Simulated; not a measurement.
`C#C[SiH2]C#C` + H₂S → `C#C[SiH2]S` + `C#C` at 400 K and 1 bar (ligand exchange at the Si–C bond).

Calculated with an electronic-structure code (gas phase, PBE0-D4/def2-TZVP geometries, no zero-point term in ΔE). CBS: MP2 limit from def2 TZ/QZ plus the TZ coupled-cluster correction, frozen cores. This one scheme is used for every species. Each species was taken in one conformer, which may not be the lowest.

```json
{"species": "`C#C[SiH2]C#C`", "CCSD(T)/CBS energy (Eh)": "-443.57893", "H − E (kJ/mol)": "176.4", "S (J/(mol·K))": "355.9"}
{"species": "H₂S", "CCSD(T)/CBS energy (Eh)": "-398.97279", "H − E (kJ/mol)": "53.4", "S (J/(mol·K))": "215.9"}
{"species": "`C#C[SiH2]S`", "CCSD(T)/CBS energy (Eh)": "-765.33192", "H − E (kJ/mol)": "149.2", "S (J/(mol·K))": "355.0"}
{"species": "`C#C`", "CCSD(T)/CBS energy (Eh)": "-77.22717", "H − E (kJ/mol)": "85.5", "S (J/(mol·K))": "213.8"}
```

H − E and S are ideal-gas, rigid-rotor, harmonic terms from PBE0-D4/def2-TZVP, for one conformer and one mirror image of each species. 1 Eh = 2625.50 kJ/mol, R = 8.31446 J/(mol·K).

**Question.** By hand: ΔE, ΔH, ΔS and ΔG.

**Answer.** ΔE = (-765.33192) + (-77.22717) − (-443.57893) − (-398.97279) = -0.00737 Eh = -19.3 kJ/mol. Δ(H − E) = 149.2 + 85.5 − 176.4 − 53.4 = 4.9, so ΔH = -14.4 kJ/mol. ΔS = 355.0 + 213.8 − 355.9 − 215.9 = -3.0 J/(mol·K). ΔG = -14.4 − 400 × (-3.0)/1000 = -13.2 kJ/mol.

**Question.** By hand: the equilibrium constant, and the temperature at which ΔG would vanish if ΔH and ΔS stayed fixed.

**Answer.** log₁₀ K = −ΔG/(RT ln 10) = 1.7. ΔG = 0 at ΔH/ΔS = 4800 K, far beyond where these terms or the molecules hold.

The number of gas molecules stays the same, so ΔS is small and ΔH decides. A doubt of 5 kJ/mol in ΔE shifts log₁₀ K by 0.7 here. Other conformers and mirror images would add mixing entropy, several J/(mol·K) or more a flexible species. These are equilibria of isolated gas molecules and say nothing of rates. Largest T1 diagnostic: 0.013 (customary marks: 0.02 for closed shells, 0.045 for open ones).

Wall times of runs on species here (3 to 9 atoms): PBE0-D4/def2-TZVP relaxation (4 runs), 0.6 to 41 s each; PBE0-D4/def2-TZVP vibrational analysis (4 runs), 2.9 s to 4.6 min each. They ran on 2 threads of Arm Neoverse V1 (where recorded). Some hosts were shared with other jobs. The program was a development build.
